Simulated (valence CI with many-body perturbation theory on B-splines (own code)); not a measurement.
## E1 line list for Ra LXXXII

Method: valence CI with perturbative core correlation (CI+MBPT): five valence electrons over a frozen Dirac-Fock core [He], radial functions for each j: 11 s, 11 p, 10 d, 8 f, 5 g, 2 h, with the one-electron correlation potential Σ1, the two-electron term Σ2, the three-electron term Σ3, Breit, model QED; selected CI, second order for the rest, scaled by the run's own slope (own B-spline code, finite nucleus).

The last digits are not significant, and no measured levels were compared; by estimate large intervals hold to a few tenths of a per cent, small ones and those within an open d or f shell to about a per cent. Among the levels kept, up to 8500 cm⁻¹ of a level comes from second order outside the variational space, and about a tenth of that is noise between levels of different J, which matters for small intervals.

Lines 101 to 150 of 600 in falling wavelength, among levels below 1538.4 Ry, chosen from the strongest by gf and those to the six lowest levels. Wavelengths and rates use the calculated energies. Electric multipoles are in the length gauge, E1 and E2 with the static RPA response of the core. Weak lines are less certain than strong ones. Lines between different terms over intervals too small for the method are left out, as are lines whose strength nearly cancels. The highest levels of a list are the least certain.

Levels are named by their leading jj configuration (3d3/2^4 stands for four electrons in 3d with j = 3/2), which in mixed levels can hold well under half, so a name can repeat and another be missing. Letters in brackets count levels of one name in rising energy.

| λ vac (nm) | Upper | Lower | A (s⁻¹) | log gf | Branch % |
| --- | --- | --- | --- | --- | --- |
| 1.165 | (2s 2p1/2 2p3/2^2 3p3/2) J=1/2 [b] | (2s 2p1/2 2p3/2^2 3s) J=3/2 [c] | 3.16e+12 | -0.89 | 2.2 |
| 1.163 | (2s 2p1/2 2p3/2^2 3d3/2) J=5/2 [c] | (2s 2p1/2 2p3/2^2 3p1/2) J=3/2 [b] | 4.24e+12 | -0.29 | 0.9 |
| 1.162 | (2s 2p1/2^2 2p3/2 3p3/2) J=5/2 [b] | (2s 2p1/2^2 2p3/2 3s) J=3/2 [b] | 7.60e+12 | -0.03 | 1.5 |
| 1.162 | (2s^2 2p3/2^2 3d3/2) J=1/2 | (2s^2 2p3/2^2 3p1/2) J=3/2 | 5.75e+12 | -0.63 | 0.1 |
| 1.162 | (2s 2p1/2 2p3/2^2 3d3/2) J=7/2 [a] | (2s 2p1/2 2p3/2^2 3p1/2) J=5/2 [a] | 5.26e+12 | -0.07 | 0.4 |
| 1.162 | (2s 2p1/2 2p3/2^2 3p3/2) J=5/2 [c] | (2s 2p1/2 2p3/2^2 3s) J=3/2 [b] | 1.97e+12 | -0.62 | 0.3 |
| 1.161 | (2s 2p1/2 2p3/2^2 3d3/2) J=9/2 | (2s 2p1/2 2p3/2^2 3p1/2) J=7/2 | 5.74e+12 | 0.06 | 13.4 |
| 1.161 | (2s^2 2p1/2 2p3/2 3d3/2) J=7/2 | (2s^2 2p1/2 2p3/2 3p1/2) J=5/2 | 5.76e+12 | -0.03 | 4.9 |
| 1.161 | (2s 2p1/2 2p3/2^2 3d3/2) J=1/2 [b] | (2s 2p1/2 2p3/2^2 3p1/2) J=1/2 [b] | 4.55e+12 | -0.74 | 0.5 |
| 1.161 | (2s 2p1/2 2p3/2^2 3d3/2) J=3/2 [a] | (2s 2p1/2 2p3/2^2 3p1/2) J=3/2 [a] | 4.65e+12 | -0.42 | 1.0 |
| 1.160 | (2p1/2^2 2p3/2^2 3p3/2) J=7/2 | (2p1/2^2 2p3/2^2 3s) J=5/2 | 8.05e+12 | 0.11 | 1.0 |
| 1.160 | (2s 2p1/2 2p3/2^2 3d3/2) J=3/2 [d] | (2s 2p1/2 2p3/2^2 3p1/2) J=3/2 [b] | 2.41e+12 | -0.71 | 0.3 |
| 1.160 | (2s^2 2p1/2 2p3/2 3d3/2) J=3/2 [a] | (2s^2 2p1/2 2p3/2 3p1/2) J=1/2 | 3.21e+12 | -0.59 | 0.3 |
| 1.160 | (2s 2p1/2^2 2p3/2 3d3/2) J=1/2 [a] | (2s 2p1/2^2 2p3/2 3p1/2) J=3/2 [a] | 5.99e+12 | -0.62 | 1.8 |
| 1.160 | (2s 2p1/2 2p3/2^2 3p3/2) J=1/2 [b] | (2s 2p1/2 2p3/2^2 3s) J=1/2 [b] | 3.21e+12 | -0.89 | 2.3 |
| 1.160 | (2p1/2^2 2p3/2^2 3p3/2) J=5/2 | (2p1/2^2 2p3/2^2 3s) J=5/2 | 4.23e+12 | -0.29 | 0.5 |
| 1.159 | (2s 2p1/2 2p3/2^2 3d3/2) J=1/2 [a] | (2s 2p1/2 2p3/2^2 3p1/2) J=3/2 [a] | 5.94e+12 | -0.62 | 0.8 |
| 1.159 | (2s^2 2p1/2 2p3/2 3p3/2) J=1/2 [a] | (2s^2 2p1/2 2p3/2 3s) J=1/2 | 5.49e+12 | -0.66 | 34.5 |
| 1.159 | (2s 2p1/2 2p3/2^2 3p3/2) J=5/2 [d] | (2s 2p1/2 2p3/2^2 3s) J=5/2 [c] | 1.94e+12 | -0.63 | 1.0 |
| 1.158 | (2s 2p1/2 2p3/2^2 3p3/2) J=3/2 [b] | (2s 2p1/2 2p3/2^2 3s) J=5/2 [b] | 2.85e+12 | -0.64 | 0.1 |
| 1.158 | (2s 2p1/2 2p3/2^2 3p3/2) J=3/2 [d] | (2s 2p1/2 2p3/2^2 3s) J=3/2 [d] | 2.55e+12 | -0.69 | 0.6 |
| 1.158 | (2s 2p1/2 2p3/2^2 3d3/2) J=3/2 [d] | (2s 2p1/2 2p3/2^2 3p1/2) J=1/2 [b] | 2.52e+12 | -0.69 | 0.3 |
| 1.157 | (2s 2p1/2 2p3/2^2 3d3/2) J=5/2 [d] | (2s 2p1/2 2p3/2^2 3p1/2) J=3/2 [c] | 5.13e+12 | -0.21 | 1.5 |
| 1.156 | (2s 2p1/2 2p3/2^2 3d3/2) J=5/2 [a] | (2s 2p1/2 2p3/2^2 3p1/2) J=3/2 [a] | 2.62e+12 | -0.50 | 0.3 |
| 1.155 | (2s 2p1/2^2 2p3/2 3d3/2) J=1/2 [b] | (2s 2p1/2^2 2p3/2 3p1/2) J=1/2 | 5.18e+12 | -0.68 | 0.8 |
| 1.154 | (2s^2 2p1/2 2p3/2 3p3/2) J=7/2 | (2s^2 2p1/2 2p3/2 3s) J=5/2 | 8.56e+12 | 0.14 | 53.5 |
| 1.154 | (2s^2 2p3/2^2 3d5/2) J=3/2 | (2s 2p1/2 2p3/2^2 3s) J=5/2 [b] | 2.69e+12 | -0.67 | 0.1 |
| 1.153 | (2s^2 2p3/2^2 3p3/2) J=7/2 | (2s^2 2p3/2^2 3s) J=5/2 | 8.72e+12 | 0.14 | 38.0 |
| 1.153 | (2s^2 2p1/2 2p3/2 3p3/2) J=3/2 [a] | (2s^2 2p1/2 2p3/2 3s) J=1/2 | 2.30e+12 | -0.74 | 14.2 |
| 1.153 | (2s^2 2p3/2^2 3p3/2) J=5/2 | (2s^2 2p3/2^2 3s) J=5/2 | 4.58e+12 | -0.26 | 19.0 |
| 1.153 | (2s 2p1/2 2p3/2^2 3p3/2) J=7/2 [a] | (2s 2p1/2 2p3/2^2 3s) J=5/2 [a] | 8.33e+12 | 0.12 | 9.8 |
| 1.150 | (2s^2 2p1/2 2p3/2 3p3/2) J=5/2 [a] | (2s^2 2p1/2 2p3/2 3s) J=3/2 [a] | 8.54e+12 | 0.01 | 60.9 |
| 1.150 | (2s^2 2p1/2 2p3/2 3d3/2) J=1/2 [a] | (2s^2 2p1/2 2p3/2 3p1/2) J=1/2 | 5.25e+12 | -0.68 | 0.8 |
| 1.148 | (2s 2p1/2^2 2p3/2 3p3/2) J=5/2 [a] | (2s 2p1/2^2 2p3/2 3s) J=3/2 [a] | 3.44e+12 | -0.39 | 0.5 |
| 1.148 | (2s 2p1/2 2p3/2^2 3p3/2) J=5/2 [d] | (2s 2p1/2 2p3/2^2 3s) J=3/2 [c] | 5.43e+12 | -0.19 | 2.7 |
| 1.148 | (2s 2p1/2 2p3/2^2 3p3/2) J=3/2 [d] | (2s 2p1/2 2p3/2^2 3s) J=1/2 [b] | 3.53e+12 | -0.55 | 0.8 |
| 1.147 | (2s 2p1/2 2p3/2^2 3d3/2) J=7/2 [b] | (2s 2p1/2 2p3/2^2 3p1/2) J=7/2 | 3.24e+12 | -0.29 | 0.1 |
| 1.146 | (2s 2p1/2 2p3/2^2 3p3/2) J=3/2 [c] | (2s 2p1/2 2p3/2^2 3s) J=1/2 [a] | 7.97e+12 | -0.20 | 2.0 |
| 1.145 | (2s 2p1/2 2p3/2^2 3p3/2) J=5/2 [a] | (2s 2p1/2 2p3/2^2 3s) J=5/2 [a] | 4.72e+12 | -0.25 | 1.1 |
| 1.145 | (2s 2p1/2^2 2p3/2 3p3/2) J=7/2 | (2s 2p1/2^2 2p3/2 3s) J=5/2 | 7.76e+12 | 0.09 | 3.2 |
| 1.145 | (2s 2p1/2 2p3/2^2 3p3/2) J=9/2 | (2s 2p1/2 2p3/2^2 3s) J=7/2 | 6.73e+12 | 0.12 | 26.7 |
| 1.144 | (2s 2p1/2 2p3/2^2 3p3/2) J=7/2 [b] | (2s 2p1/2 2p3/2^2 3s) J=7/2 | 4.50e+12 | -0.15 | 1.3 |
| 1.143 | (2s 2p1/2 2p3/2^2 3p3/2) J=5/2 [e] | (2s 2p1/2 2p3/2^2 3s) J=5/2 [c] | 1.43e+12 | -0.77 | 0.7 |
| 1.143 | (2s 2p1/2^2 2p3/2 3p3/2) J=1/2 [a] | (2s 2p1/2^2 2p3/2 3s) J=3/2 [a] | 7.36e+12 | -0.54 | 0.8 |
| 1.143 | (2s 2p1/2 2p3/2^2 3p3/2) J=3/2 [e] | (2s 2p1/2 2p3/2^2 3s) J=3/2 [d] | 1.69e+12 | -0.88 | 0.3 |
| 1.142 | (2s^2 2p1/2 2p3/2 3d3/2) J=5/2 [b] | (2s^2 2p1/2 2p3/2 3p1/2) J=5/2 | 2.03e+12 | -0.62 | 0.0 |
| 1.141 | (2s 2p1/2 2p3/2^2 3d3/2) J=5/2 [b] | (2s 2p1/2 2p3/2^2 3p1/2) J=7/2 | 1.50e+12 | -0.76 | 0.0 |
| 1.140 | (2s 2p1/2 2p3/2^2 3d3/2) J=3/2 [e] | (2s 2p1/2 2p3/2^2 3p1/2) J=3/2 [c] | 1.51e+12 | -0.93 | 0.0 |
| 1.140 | (2s 2p1/2 2p3/2^2 3p3/2) J=3/2 [a] | (2s 2p1/2 2p3/2^2 3s) J=3/2 [a] | 4.57e+12 | -0.45 | 0.5 |
| 1.139 | (2s^2 2p3/2^2 3p3/2) J=3/2 [b] | (2s^2 2p3/2^2 3s) J=1/2 | 7.86e+12 | -0.21 | 32.7 |

The run behind this took 2.6 min on one thread of Intel Xeon Platinum 8488C (Sapphire Rapids). The host was shared with other jobs.
